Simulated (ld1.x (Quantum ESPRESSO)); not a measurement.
# Kr: PAW pseudisation with PBE, scalar-relativistic reference atom.

ld1.x (Quantum ESPRESSO) 7.5 input, shortened:

```
&input
   title='Kr', zed=36., rel=1, dft='PBE', iswitch=3,
   config='[Ar] 3d10 4s2 4p4'
 /
 &inputp
   pseudotype=3, lpaw=.true., tm=.true., lloc=-2, rcloc=0.95,
   nlcc=.true., new_core_ps=.true., rcore=0.40,
   which_augfun='GAUSS', rmatch_augfun=0.55
 /
4
4S  1  0   2.00   0.00  0.50  0.65  0.0
4S  1  0   0.00  -2.30  0.50  0.65  0.0
4P  2  1   4.00   0.00  1.10  1.25  0.0
4P  2  1   0.00  -1.65  1.10  1.25  0.0
 &test
   configts(1)='4s2 4p4'
 /
```

(1) Does the generator finish with these settings?

## Answers

(1) No. ld1.x (Quantum ESPRESSO) 7.5 stopped with "run_pseudo: Errors in PS-KS equation": the pseudo-atom solver did not find the valence states with the expected number of nodes, which is the usual sign of a ghost state. Before that it printed "Warning: n=1, l=0 expected 0 nodes, found 1".

Time and hardware: the calculation behind this lasted 0.53 s of wall time on one thread (processor not recorded).
